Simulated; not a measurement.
Reactions of ClGaH₄O₂Si (`[OH][Ga]([Cl])[O][SiH3]`).

Calculated with an electronic-structure code (gas phase, PBE0-D4/def2-TZVP geometries, no zero-point term in ΔE). CCSD(T)/CBS adds triple-zeta CCSD(T) − MP2 to the extrapolated MP2 energy (def2 sets, frozen cores). DFT in def2-TZVPP. For Br, Ga, Ge, Se, V outer-core shells are correlated without core-valence functions, which leaves a few kJ/mol of doubt a bond. Scalar relativity is left out up to krypton. One conformer a species, not always the lowest.

| reaction | HF/CBS(def2) (eV) | r2SCAN-D4 (eV) | CCSD/CBS(def2) (eV) | CCSD(T)/CBS(def2) (eV) |
| --- | --- | --- | --- | --- |
| `[OH][Ga]([Cl])[O][SiH3]` + `FCO[SiH3]` → `[OH][GaH][O][SiH3]` + `FCO[SiH2]Cl` | 0.10 | -0.06 | -0.04 | -0.05 |
| `[OH][Ga]([Cl])[O][SiH3]` + `[F][GeH]([F])[F]` → `[OH][Ga]([F])[Cl]` + `[F][GeH]([F])[O][SiH3]` | -0.04 | 0.00 | -0.01 | 0.00 |
| `[OH][Ga]([Cl])[O][SiH3]` + `C#CO[SiH3]` → `C#C[O][Ga]([OH])[Cl]` + `[SiH3]O[SiH3]` | -0.14 | -0.12 | -0.09 | -0.08 |
| `[OH][Ga]([Cl])[O][SiH3]` + `BC(C)(F)[SiH3]` → `BC(F)([SiH3])[SiH3]` + `C[O][Ga]([OH])[Cl]` | 1.68 | 1.59 | 1.62 | 1.61 |
| `[OH][Ga]([Cl])[O][SiH3]` + `O[SiH](F)[SeH]` → `F[SiH]([SeH])O[SiH3]` + `[OH][Ga]([OH])[Cl]` | 0.00 | -0.01 | -0.03 | -0.03 |
| `[OH][Ga]([Cl])[O][SiH3]` + `CBC(C)C` → `C[CH](C)[Ga]([Cl])[O][SiH3]` + `CBO` | -0.82 | -0.96 | -0.98 | -1.00 |
| `[OH][Ga]([Cl])[O][SiH3]` + `[F][Ge][Br]` → `[OH][Ga]([Cl])[Br]` + `[F][Ge][O][SiH3]` | -0.37 | -0.34 | -0.37 | -0.36 |
| `[OH][Ga]([Cl])[O][SiH3]` + `CB(S)O[SiH3]` → `[OH][Ga]([SH])[O][SiH3]` + `CB(Cl)O[SiH3]` | 0.02 | -0.06 | -0.06 | -0.07 |
| `[OH][Ga]([Cl])[O][SiH3]` + `[CH3][V](=[O])([F])[F]` → `[OH][Ga]([F])[O][SiH3]` + `[CH3][V](=[O])([F])[Cl]` | 0.48 | 0.47 | 0.43 | 0.40 |
| `[OH][Ga]([Cl])[O][SiH3]` + `BO[SiH2][GeH2][F]` → `B[O][Ga]([Cl])[O][SiH3]` + `O[SiH2][GeH2][F]` | 0.08 | 0.00 | 0.04 | 0.03 |

Largest T1 diagnostic: 0.031, for `[CH3][V](=[O])([F])[Cl]`, so its coupled-cluster energy is less sure.

Wall times of runs on species here (3 to 17 atoms): PBE0-D4/def2-TZVPP single point (31 runs), 1.1 to 16 s each on 2 to 4 threads, plus one NVIDIA H100 GPU for 2 of the runs; PBE0-D4/def2-TZVP vibrational analysis (24 runs), 14 s to 4.8 min each on 2 to 4 threads, plus one NVIDIA H100 GPU for 2 of the runs. They ran on various AMD EPYC, Arm Neoverse and Intel Xeon processors (where recorded). Some hosts and some GPUs were shared with other jobs. The program was a development build.
